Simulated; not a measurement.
The numbers below are computed, except where a source is named.
Problem. Ionisation of the plutonium ion Pu+, [Rn] 5f6 7s1, to Pu2+, [Rn] 5f6, under several functionals. Scalar-relativistic Kohn-Sham, spin-polarised, spherical densities, finite nucleus; open shells are filled with parallel spins first (spin-orbit coupling, left out, can overturn this in heavy ions); a radial shooting solver on a logarithmic mesh with Libxc functionals. Known Delta-SCF values: RPBE 11.945 eV. What does XLYP give, and what is its highest occupied eigenvalue?

Solution. 12.083 eV by Delta-SCF; the 5f eigenvalue is -8.887 eV. NIST: 11.5 eV (semi-empirical).

Timing: 8 timed runs behind this took 0.29 to 0.35 s of wall time each (median 0.33 s), on one thread of Arm Neoverse V2. The hosts were shared with other jobs.
